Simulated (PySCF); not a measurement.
PySCF input file for Ga2(mu-NH2)2(Cl)4 (Cl4Ga2H4N2), SMILES [NH2][Ga]([Cl])[Cl].[NH2][Ga]([Cl])[Cl] (of the two monomers; the molecule is their bridged dimer), neutral, multiplicity 1, PBE/def2-SVP. The structure is a stationary point at B3LYP-D3(BJ)/def2-SVP. The isomer is the one that the SMILES or the coordinates give; other isomers of the formula were not compared. One conformer was computed; it need not be the lowest.

```python
import numpy as np
from pyscf import gto, scf, dft, lo
from pyscf.data import radii
from pyscf.prop.polarizability import rks as pol

mol = gto.M(
    atom='''
    Ga   -0.00000000    0.00000000    1.44872966
    Ga    0.00000000   -0.00000000   -1.44872966
    N    -1.37937576   -0.00000000    0.00000000
    H    -1.98406275   -0.82484516    0.00000000
    H    -1.98406275    0.82484515   -0.00000000
    Cl   -0.00000000    1.89076430    2.50033851
    Cl    0.00000000   -1.89076429    2.50033853
    N     1.37937576    0.00000000   -0.00000000
    H     1.98406275   -0.82484515    0.00000000
    H     1.98406275    0.82484516   -0.00000000
    Cl   -0.00000000    1.89076429   -2.50033853
    Cl    0.00000000   -1.89076430   -2.50033851
    ''',
    basis='def2-SVP',
    charge=0,
    spin=0,
    symmetry=True,
    max_memory=1600,
    verbose=4,
)
mf = dft.RKS(mol, xc='pbe').density_fit(auxbasis='def2-universal-jkfit')
mf.grids.level = 3
mf.conv_tol = 1e-10
mf.max_cycle = 100
mf.kernel()
mf.analyze()

dm = mf.make_rdm1()
dma, dmb = (dm[0], dm[1]) if dm.ndim == 3 else (dm / 2, dm / 2)
S, Zs, sl = mol.intor('int1e_ovlp'), mol.atom_charges(), mol.aoslice_by_atom()[:, 2:]
def atom_sum(d, blocks=sl):
    return np.array([d[p0:p1].sum() for p0, p1 in blocks])
pop = {'Mulliken': (atom_sum(np.diag(dma @ S)), atom_sum(np.diag(dmb @ S)))}
for name, c in (('lowdin', lo.orth_ao(mol, 'lowdin', pre_orth_ao=None)), ('meta_lowdin', lo.orth_ao(mol, 'meta_lowdin'))):
    c = S @ c
    pop[name] = (atom_sum(np.diag(c.T @ dma @ c)), atom_sum(np.diag(c.T @ dmb @ c)))
orbo = mf.mo_coeff[:, mf.mo_occ > 0]
c = S @ lo.vec_lowdin(lo.iao.iao(mol, orbo), S)
ref = lo.iao.reference_mol(mol).aoslice_by_atom()[:, 2:]
pop['IAO'] = (atom_sum(np.diag(c.T @ dma @ c), ref), atom_sum(np.diag(c.T @ dmb @ c), ref))
for name, (a, b) in pop.items():
    print(name, 'charges', (Zs - a - b).round(4), 'spin', (a - b).round(4))
PS, RS = (dma + dmb) @ S, (dma - dmb) @ S
mayer = np.array([[(PS[a:b, c:d] * PS[c:d, a:b].T + RS[a:b, c:d] * RS[c:d, a:b].T).sum() for c, d in sl] for a, b in sl])
c = S @ lo.orth_ao(mol, 'lowdin', pre_orth_ao=None)
wa, wb = c.T @ dma @ c, c.T @ dmb @ c
wiberg = np.array([[2 * (wa[a:b, e:f]**2 + wb[a:b, e:f]**2).sum() for e, f in sl] for a, b in sl])
for i in range(mol.natm):
    for j in range(i):
        if max(mayer[i, j], wiberg[i, j]) > 0.1:
            print(f'bond order {mol.atom_symbol(j)}{j + 1}-{mol.atom_symbol(i)}{i + 1}: Mayer {mayer[i, j]:.3f}, Wiberg (Lowdin) {wiberg[i, j]:.3f}')
# multipoles about the centre of nuclear charge
Zn = np.array([gto.charge(mol.atom_pure_symbol(i)) for i in range(mol.natm)])
O = Zn @ mol.atom_coords() / Zn.sum()
R = mol.atom_coords() - O
with mol.with_common_orig(O):
    r, rr = mol.intor('int1e_r'), mol.intor('int1e_rr').reshape(3, 3, mol.nao, mol.nao)
dip = (Zs @ R - np.einsum('xij,ij->x', r, dma + dmb)) * 2.541746473
q2 = np.einsum('a,ax,ay->xy', Zs, R, R) - np.einsum('xyij,ij->xy', rr, dma + dmb)
quad = (1.5 * q2 - 0.5 * np.trace(q2) * np.eye(3)) * 1.3450342
print('dipole / D', dip.round(4), 'traceless quadrupole (Buckingham) / D A', quad.round(4))
# charges fitted to the electrostatic potential on shells of 1.4 to 2.0 van der Waals radii
rv = radii.VDW[Zn]
leb = dft.LebedevGrid.MakeAngularGrid(50)[:, :3]
pts = np.vstack([p for s in (1.4, 1.6, 1.8, 2.0) for i in range(mol.natm) for p in [mol.atom_coord(i) + s * rv[i] * leb]
                 for p in [p[(np.linalg.norm(p[:, None] - mol.atom_coords(), axis=2) >= s * rv - 1e-6).all(1)]]])
A = 1 / np.linalg.norm(pts[:, None] - mol.atom_coords(), axis=2)
V = A @ Zs - np.hstack([np.einsum('gij,ij->g', mol.intor('int1e_grids', grids=p), dma + dmb) for p in np.array_split(pts, 40)])
n = mol.natm
esp = np.linalg.solve(np.block([[A.T @ A, np.ones((n, 1))], [np.ones((1, n)), np.zeros((1, 1))]]), np.r_[A.T @ V, mol.charge])[:n]
print('ESP charges', esp.round(4))
p = pol.Polarizability(mf)
p.max_cycle_cphf = 60
try:
    alpha = p.polarizability()
except RuntimeError as err:
    print('polarisability failed:', err)
```

Log of the run:

```
[...]
MO #117 (Au #5), energy= 0.722700739205497 occ= 0
MO #118 (B2u #19), energy= 0.724251480556296 occ= 0
MO #119 (B3g #15), energy= 0.724392166010211 occ= 0
MO #120 (B1g #8), energy= 0.725459389397468 occ= 0
MO #121 (B1u #23), energy= 0.73271624864892 occ= 0
MO #122 (B1g #9), energy= 0.73318706400357 occ= 0
MO #123 (B3g #16), energy= 0.753017526411508 occ= 0
MO #124 (Ag #28), energy= 0.758285997894323 occ= 0
MO #125 (B2g #11), energy= 0.76566016493768 occ= 0
MO #126 (B3u #15), energy= 0.767147619148396 occ= 0
MO #127 (Au #6), energy= 0.770678394195644 occ= 0
MO #128 (B1u #24), energy= 0.775737089429125 occ= 0
MO #129 (B3u #16), energy= 0.814475568877047 occ= 0
MO #130 (B2g #12), energy= 0.817053546531678 occ= 0
MO #131 (Ag #29), energy= 0.820147960167922 occ= 0
MO #132 (B2u #20), energy= 0.846598660152191 occ= 0
MO #133 (B1g #10), energy= 0.852571618785026 occ= 0
MO #134 (B3g #17), energy= 0.856397446599955 occ= 0
MO #135 (B2u #21), energy= 0.896176739267186 occ= 0
MO #136 (B1u #25), energy= 0.896326280773662 occ= 0
MO #137 (Au #7), energy= 0.907169364586404 occ= 0
MO #138 (Ag #30), energy= 0.931027513485803 occ= 0
MO #139 (B1u #26), energy= 0.943407961572226 occ= 0
MO #140 (B3u #17), energy= 0.949942627747232 occ= 0
MO #141 (B3g #18), energy= 0.972167117965082 occ= 0
MO #142 (Ag #31), energy= 0.979579370558299 occ= 0
MO #143 (B2g #13), energy= 0.998113628236858 occ= 0
MO #144 (B2u #22), energy= 1.09033060472422 occ= 0
MO #145 (B1g #11), energy= 1.10368188169336 occ= 0
MO #146 (B1u #27), energy= 1.12642595692879 occ= 0
MO #147 (B3u #18), energy= 1.14809661962384 occ= 0
MO #148 (Ag #32), energy= 1.15990926898802 occ= 0
MO #149 (B3g #19), energy= 1.21244887505622 occ= 0
MO #150 (B1u #28), energy= 1.25677131309503 occ= 0
MO #151 (B2u #23), energy= 1.25695396693703 occ= 0
MO #152 (Au #8), energy= 1.25782150955955 occ= 0
MO #153 (Ag #33), energy= 1.26642559003435 occ= 0
MO #154 (B3g #20), energy= 1.34133818548351 occ= 0
MO #155 (B3u #19), energy= 1.41335751527123 occ= 0
MO #156 (B1g #12), energy= 1.65436927545939 occ= 0
MO #157 (B2g #14), energy= 1.68854584789745 occ= 0
MO #158 (B2u #24), energy= 1.70345679749536 occ= 0
MO #159 (Ag #34), energy= 1.75401736664819 occ= 0
MO #160 (B1u #29), energy= 1.78507459683672 occ= 0
MO #161 (B3u #20), energy= 1.90395005581259 occ= 0
MO #162 (B1g #13), energy= 1.91213710982761 occ= 0
MO #163 (Ag #35), energy= 1.9899882900648 occ= 0
MO #164 (B2u #25), energy= 1.99358598053184 occ= 0
MO #165 (B1u #30), energy= 2.02995001670632 occ= 0
MO #166 (Au #9), energy= 2.05918460786397 occ= 0
MO #167 (B2g #15), energy= 2.06208772836738 occ= 0
MO #168 (B2u #26), energy= 2.07823070988148 occ= 0
MO #169 (Ag #36), energy= 2.09070131110521 occ= 0
MO #170 (B1u #31), energy= 2.12143034884848 occ= 0
MO #171 (B1g #14), energy= 2.17302240003985 occ= 0
MO #172 (B3g #21), energy= 2.21267722143515 occ= 0
MO #173 (B3u #21), energy= 2.2211703634642 occ= 0
MO #174 (Ag #37), energy= 2.23126383843568 occ= 0
MO #175 (Au #10), energy= 2.42038880476695 occ= 0
MO #176 (B1u #32), energy= 2.44085951900257 occ= 0
MO #177 (B3g #22), energy= 2.45060810520478 occ= 0
MO #178 (B2g #16), energy= 2.48399462332053 occ= 0
MO #179 (B3u #22), energy= 2.59811454583691 occ= 0
MO #180 (Ag #38), energy= 2.61341526740252 occ= 0
MO #181 (B3u #23), energy= 2.91401805528291 occ= 0
MO #182 (Ag #39), energy= 2.92575617436564 occ= 0
MO #183 (B2u #27), energy= 3.2265517354505 occ= 0
MO #184 (B1g #15), energy= 3.24133768144387 occ= 0
 ** Mulliken pop on meta-lowdin orthogonal AOs  **
 ** Mulliken pop  **
pop of  0 Ga 1s           1.99999
pop of  0 Ga 2s           1.99992
pop of  0 Ga 3s           1.99709
pop of  0 Ga 4s           0.91470
pop of  0 Ga 5s           0.01214
pop of  0 Ga 2px          1.99999
pop of  0 Ga 2py          1.99999
pop of  0 Ga 2pz          1.99999
pop of  0 Ga 3px          1.99991
pop of  0 Ga 3py          1.99991
pop of  0 Ga 3pz          1.99991
pop of  0 Ga 4px          0.49497
pop of  0 Ga 4py          0.49488
pop of  0 Ga 4pz          0.49452
pop of  0 Ga 5px          0.00671
pop of  0 Ga 5py          0.01647
pop of  0 Ga 5pz          0.01191
pop of  0 Ga 3dxy         1.99849
pop of  0 Ga 3dyz         1.99756
pop of  0 Ga 3dz^2        1.99843
pop of  0 Ga 3dxz         1.99832
pop of  0 Ga 3dx2-y2      1.99796
pop of  0 Ga 4dxy         0.00404
pop of  0 Ga 4dyz         0.00297
pop of  0 Ga 4dz^2        0.00354
pop of  0 Ga 4dxz         0.00413
pop of  0 Ga 4dx2-y2      0.00327
pop of  0 Ga 5dxy         0.00276
pop of  0 Ga 5dyz         0.00083
pop of  0 Ga 5dz^2        0.00209
pop of  0 Ga 5dxz         0.00093
pop of  0 Ga 5dx2-y2      0.00080
pop of  1 Ga 1s           1.99999
pop of  1 Ga 2s           1.99992
pop of  1 Ga 3s           1.99709
pop of  1 Ga 4s           0.91470
pop of  1 Ga 5s           0.01214
pop of  1 Ga 2px          1.99999
pop of  1 Ga 2py          1.99999
pop of  1 Ga 2pz          1.99999
pop of  1 Ga 3px          1.99991
pop of  1 Ga 3py          1.99991
pop of  1 Ga 3pz          1.99991
pop of  1 Ga 4px          0.49497
pop of  1 Ga 4py          0.49488
pop of  1 Ga 4pz          0.49452
pop of  1 Ga 5px          0.00671
pop of  1 Ga 5py          0.01647
pop of  1 Ga 5pz          0.01191
pop of  1 Ga 3dxy         1.99849
pop of  1 Ga 3dyz         1.99756
pop of  1 Ga 3dz^2        1.99843
pop of  1 Ga 3dxz         1.99832
pop of  1 Ga 3dx2-y2      1.99796
pop of  1 Ga 4dxy         0.00404
pop of  1 Ga 4dyz         0.00297
pop of  1 Ga 4dz^2        0.00354
pop of  1 Ga 4dxz         0.00413
pop of  1 Ga 4dx2-y2      0.00327
pop of  1 Ga 5dxy         0.00276
pop of  1 Ga 5dyz         0.00083
pop of  1 Ga 5dz^2        0.00209
pop of  1 Ga 5dxz         0.00093
pop of  1 Ga 5dx2-y2      0.00080
pop of  2 N 1s            1.99987
pop of  2 N 2s            1.34862
pop of  2 N 3s            0.00463
pop of  2 N 2px           1.38068
pop of  2 N 2py           1.24050
pop of  2 N 2pz           1.53209
pop of  2 N 3px           0.00309
pop of  2 N 3py           0.00187
pop of  2 N 3pz           0.00366
pop of  2 N 3dxy          0.00192
pop of  2 N 3dyz          0.00012
pop of  2 N 3dz^2         0.00100
pop of  2 N 3dxz          0.00015
pop of  2 N 3dx2-y2       0.00020
pop of  3 H 1s            0.74383
pop of  3 H 2s            0.00971
pop of  3 H 2px           0.00067
pop of  3 H 2py           0.00090
pop of  3 H 2pz           0.00091
pop of  4 H 1s            0.74383
pop of  4 H 2s            0.00971
pop of  4 H 2px           0.00067
pop of  4 H 2py           0.00090
pop of  4 H 2pz           0.00091
pop of  5 Cl 1s           1.99999
pop of  5 Cl 2s           1.99978
pop of  5 Cl 3s           1.85113
pop of  5 Cl 4s           0.00220
pop of  5 Cl 2px          1.99991
pop of  5 Cl 2py          1.99989
pop of  5 Cl 2pz          1.99991
pop of  5 Cl 3px          1.90692
pop of  5 Cl 3py          1.64745
pop of  5 Cl 3pz          1.83858
pop of  5 Cl 4px          0.00039
pop of  5 Cl 4py          0.00064
pop of  5 Cl 4pz          0.00050
pop of  5 Cl 3dxy         0.00104
pop of  5 Cl 3dyz         0.00305
pop of  5 Cl 3dz^2        0.00096
pop of  5 Cl 3dxz         0.00044
pop of  5 Cl 3dx2-y2      0.00243
pop of  6 Cl 1s           1.99999
pop of  6 Cl 2s           1.99978
pop of  6 Cl 3s           1.85113
pop of  6 Cl 4s           0.00220
pop of  6 Cl 2px          1.99991
pop of  6 Cl 2py          1.99989
pop of  6 Cl 2pz          1.99991
pop of  6 Cl 3px          1.90692
pop of  6 Cl 3py          1.64745
pop of  6 Cl 3pz          1.83858
pop of  6 Cl 4px          0.00039
pop of  6 Cl 4py          0.00064
pop of  6 Cl 4pz          0.00050
pop of  6 Cl 3dxy         0.00104
pop of  6 Cl 3dyz         0.00305
pop of  6 Cl 3dz^2        0.00096
pop of  6 Cl 3dxz         0.00044
pop of  6 Cl 3dx2-y2      0.00243
pop of  7 N 1s            1.99987
pop of  7 N 2s            1.34862
pop of  7 N 3s            0.00463
pop of  7 N 2px           1.38068
pop of  7 N 2py           1.24050
pop of  7 N 2pz           1.53209
pop of  7 N 3px           0.00309
pop of  7 N 3py           0.00187
pop of  7 N 3pz           0.00366
pop of  7 N 3dxy          0.00192
pop of  7 N 3dyz          0.00012
pop of  7 N 3dz^2         0.00100
pop of  7 N 3dxz          0.00015
pop of  7 N 3dx2-y2       0.00020
pop of  8 H 1s            0.74383
pop of  8 H 2s            0.00971
pop of  8 H 2px           0.00067
pop of  8 H 2py           0.00090
pop of  8 H 2pz           0.00091
pop of  9 H 1s            0.74383
pop of  9 H 2s            0.00971
pop of  9 H 2px           0.00067
pop of  9 H 2py           0.00090
pop of  9 H 2pz           0.00091
pop of  10 Cl 1s          1.99999
pop of  10 Cl 2s          1.99978
pop of  10 Cl 3s          1.85113
pop of  10 Cl 4s          0.00220
pop of  10 Cl 2px         1.99991
pop of  10 Cl 2py         1.99989
pop of  10 Cl 2pz         1.99991
pop of  10 Cl 3px         1.90692
pop of  10 Cl 3py         1.64745
pop of  10 Cl 3pz         1.83858
pop of  10 Cl 4px         0.00039
pop of  10 Cl 4py         0.00064
pop of  10 Cl 4pz         0.00050
pop of  10 Cl 3dxy        0.00104
pop of  10 Cl 3dyz        0.00305
pop of  10 Cl 3dz^2       0.00096
pop of  10 Cl 3dxz        0.00044
pop of  10 Cl 3dx2-y2     0.00243
pop of  11 Cl 1s          1.99999
pop of  11 Cl 2s          1.99978
pop of  11 Cl 3s          1.85113
pop of  11 Cl 4s          0.00220
pop of  11 Cl 2px         1.99991
pop of  11 Cl 2py         1.99989
pop of  11 Cl 2pz         1.99991
pop of  11 Cl 3px         1.90692
pop of  11 Cl 3py         1.64745
pop of  11 Cl 3pz         1.83858
pop of  11 Cl 4px         0.00039
pop of  11 Cl 4py         0.00064
pop of  11 Cl 4pz         0.00050
pop of  11 Cl 3dxy        0.00104
pop of  11 Cl 3dyz        0.00305
pop of  11 Cl 3dz^2       0.00096
pop of  11 Cl 3dxz        0.00044
pop of  11 Cl 3dx2-y2     0.00243
 [note: PySCF takes these on meta-Lowdin orbitals]
 ** Mulliken atomic charges  **
charge of    0Ga =      0.54088
charge of    1Ga =      0.54088
charge of    2N =     -0.51841
charge of    3H =      0.24398
charge of    4H =      0.24398
charge of    5Cl =     -0.25521
charge of    6Cl =     -0.25521
charge of    7N =     -0.51841
charge of    8H =      0.24398
charge of    9H =      0.24398
charge of   10Cl =     -0.25521
charge of   11Cl =     -0.25521
Dipole moment(X, Y, Z, Debye):  0.00000,  0.00000,  0.00000
Mulliken charges [ 0.4645  0.4645 -0.3507  0.1695  0.1695 -0.2264 -0.2264 -0.3507  0.1695
  0.1695 -0.2264 -0.2264] spin [0. 0. 0. 0. 0. 0. 0. 0. 0. 0. 0. 0.]
lowdin charges [-0.2659 -0.2659 -0.0295  0.1087  0.1087  0.039   0.039  -0.0295  0.1087
  0.1087  0.039   0.039 ] spin [0. 0. 0. 0. 0. 0. 0. 0. 0. 0. 0. 0.]
meta_lowdin charges [ 0.5409  0.5409 -0.5184  0.244   0.244  -0.2552 -0.2552 -0.5184  0.244
  0.244  -0.2552 -0.2552] spin [0. 0. 0. 0. 0. 0. 0. 0. 0. 0. 0. 0.]
IAO charges [ 0.7087  0.7087 -0.6908  0.2845  0.2845 -0.2935 -0.2935 -0.6908  0.2845
  0.2845 -0.2935 -0.2935] spin [0. 0. 0. 0. 0. 0. 0. 0. 0. 0. 0. 0.]
bond order Ga1-Ga2: Mayer 0.016, Wiberg (Lowdin) 0.167
bond order Ga1-N3: Mayer 0.648, Wiberg (Lowdin) 0.799
bond order Ga2-N3: Mayer 0.648, Wiberg (Lowdin) 0.799
bond order N3-H4: Mayer 0.933, Wiberg (Lowdin) 0.982
bond order N3-H5: Mayer 0.933, Wiberg (Lowdin) 0.982
bond order Ga1-Cl6: Mayer 1.132, Wiberg (Lowdin) 1.509
bond order Ga1-Cl7: Mayer 1.132, Wiberg (Lowdin) 1.509
bond order Ga1-N8: Mayer 0.648, Wiberg (Lowdin) 0.799
bond order Ga2-N8: Mayer 0.648, Wiberg (Lowdin) 0.799
bond order N8-H9: Mayer 0.933, Wiberg (Lowdin) 0.982
bond order N8-H10: Mayer 0.933, Wiberg (Lowdin) 0.982
bond order Ga2-Cl11: Mayer 1.132, Wiberg (Lowdin) 1.509
bond order Ga2-Cl12: Mayer 1.132, Wiberg (Lowdin) 1.509
dipole / D [ 0.  0. -0.] traceless quadrupole (Buckingham) / D A [[ 25.9197   0.       0.    ]
 [  0.      -5.2182   0.    ]
 [  0.       0.     -20.7015]]
ESP charges [ 0.1953  0.1953 -0.3581  0.265   0.265  -0.1836 -0.1836 -0.3581  0.265
  0.265  -0.1836 -0.1836]
Isotropic polarizability 97.5756346426
Polarizability anisotropy 36.6598363567
```

The calculation finished and met its thresholds.
